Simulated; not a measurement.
All-electron atom: Ra in [Rn] 7s2.

All-electron calculation, Dirac Kohn-Sham, LDA (Slater exchange, Perdew-Wang correlation), spin-unpolarised, spherical densities, finite nucleus; Fermi nuclear charge, rms radius 5.7211 fm. Program: a radial shooting solver on a logarithmic mesh with Libxc functionals.

Energy parts (hartree):
part                       energy
total                 -25025.8812
kinetic                29934.9254
electron-nucleus      -63982.1453
Hartree                 9449.9160
exchange-correlation    -428.5772

Orbitals (lengths in bohr, moments of r in powers of bohr; r(max) is where P^2 peaks):
orbital,occ.,eigenvalue (hartree),r(max),<1/r>,<r^4>,<r^2>,small-component weight
1s1/2,2,-3815.390,0.008792,113.3,2.483e-07,0.0002968,1.15e-01
2s1/2,2,-700.5873,0.05194,28.39,0.00003444,0.004404,2.68e-02
2p1/2,2,-675.2825,0.03744,28.38,0.00001990,0.003058,2.70e-02
2p3/2,4,-562.3977,0.04587,21.64,0.00003511,0.004228,2.32e-02
3s1/2,2,-173.7376,0.1463,10.37,0.001231,0.02848,9.13e-03
3p1/2,2,-162.1007,0.1357,10.29,0.001050,0.02567,9.10e-03
3p3/2,4,-136.4108,0.1526,8.519,0.001590,0.03187,7.99e-03
3d3/2,4,-117.4056,0.1177,8.425,0.001020,0.02406,7.88e-03
3d5/2,6,-112.0729,0.1222,8.051,0.001151,0.02572,7.60e-03
4s1/2,2,-42.57610,0.3267,4.438,0.02572,0.1338,3.25e-03
4p1/2,2,-37.38617,0.3229,4.332,0.02648,0.1341,3.16e-03
4p3/2,4,-30.83650,0.3564,3.717,0.03897,0.1631,2.73e-03
4d3/2,4,-22.40849,0.3451,3.533,0.04227,0.1649,2.52e-03
4d5/2,6,-21.19132,0.3549,3.401,0.04719,0.1744,2.41e-03
4f5/2,6,-10.14682,0.3055,3.112,0.05621,0.1749,2.07e-03
4f7/2,8,-9.84416,0.3099,3.063,0.05940,0.1800,2.03e-03
5s1/2,2,-8.86152,0.6895,1.930,0.5084,0.5998,9.88e-04
5p1/2,2,-6.92225,0.7134,1.817,0.6324,0.6622,8.99e-04
5p3/2,4,-5.47522,0.7867,1.591,0.9509,0.8111,7.56e-04
5d3/2,4,-2.65278,0.8681,1.353,1.850,1.093,5.68e-04
5d5/2,6,-2.44775,0.8938,1.304,2.106,1.165,5.37e-04
6s1/2,2,-1.28301,1.518,0.7864,14.39,3.144,2.19e-04
6p1/2,2,-0.76850,1.684,0.6818,25.99,4.134,1.67e-04
6p3/2,4,-0.55917,1.896,0.5896,44.55,5.372,1.29e-04
6d3/2,0,-0.05821,2.949,0.3190,814.2,20.16,3.59e-05
6d5/2,0,-0.04937,3.127,0.2994,1048,22.85,3.14e-05
7s1/2,2,-0.12553,4.032,0.2669,948.6,24.83,2.65e-05
7p1/2,0,-0.05022,5.218,0.2007,3024,43.42,1.44e-05
7p3/2,0,-0.03536,5.945,0.1763,5053,56.01,1.14e-05

The highest occupied level is 7s1/2 at -3.416 eV. Summed over all electrons, <r^2> = 108.7 bohr^2, which gives a Langevin (diamagnetic) susceptibility term of -86.1 x 10^-6 cm^3/mol.

Run time: the run behind this needed 0.25 s of wall time on one thread (processor not recorded).
